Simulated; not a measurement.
Values are calculated unless marked as measured or tabulated.
Pa II, configuration [Rn] 5f2 7s2.

Level of theory: Dirac Kohn-Sham, PBEsol, spin-unpolarised, spherical densities, finite nucleus; open shells fill j = l - 1/2 first; Fermi nuclear charge, rms radius 5.6995 fm (a radial shooting solver on a logarithmic mesh with Libxc functionals).

Energy parts (eV):
total: -742312.47
kinetic: 902547.92
electron-nucleus: -1909294.70
Hartree: 277002.46
exchange-correlation: -12568.14

Orbitals (lengths in bohr, moments of r in powers of bohr; r(90%) holds 90 % of the orbital's charge):
orbital,occ.,eigenvalue (eV),<r^2>,r(90%)
1s1/2,2,-112599.7,0.0002704,0.0257
2s1/2,2,-20949.73,0.003990,0.0909
2p1/2,2,-20215.50,0.002752,0.0788
2p3/2,4,-16592.42,0.003918,0.0922
3s1/2,2,-5272.807,0.02580,0.221
3p1/2,2,-4934.412,0.02318,0.213
3p3/2,4,-4102.209,0.02932,0.238
3d3/2,4,-3556.102,0.02203,0.213
3d5/2,6,-3386.166,0.02367,0.220
4s1/2,2,-1337.787,0.1201,0.467
4p1/2,2,-1185.023,0.1198,0.470
4p3/2,4,-969.2129,0.1477,0.521
4d3/2,4,-723.0815,0.1477,0.531
4d5/2,6,-683.2530,0.1567,0.546
4f5/2,6,-359.9877,0.1518,0.559
4f7/2,8,-349.7206,0.1564,0.567
5s1/2,2,-299.7947,0.5217,0.965
5p1/2,2,-240.9041,0.5688,1.01
5p3/2,4,-190.5935,0.7027,1.13
5d3/2,4,-104.0886,0.9041,1.30
5d5/2,6,-96.6766,0.9631,1.34
6s1/2,2,-52.5826,2.550,2.15
6p1/2,2,-35.6871,3.207,2.43
6p3/2,4,-27.4183,4.147,2.77
7s1/2,2,-9.7591,15.72,5.36
5f5/2,2,-9.7169,2.960,2.52
5f7/2,0,-9.0007,3.165,2.62

The highest occupied level is 5f5/2 at -9.717 eV. The electron density at the nucleus is 5.715e+06 e/bohr^3. Summed over all electrons, <r^2> = 85.08 bohr^2, which gives a Langevin (diamagnetic) susceptibility term of -67.4 x 10^-6 cm^3/mol.

Timing: the calculation behind this took 0.22 s of wall time on one thread (processor not recorded).
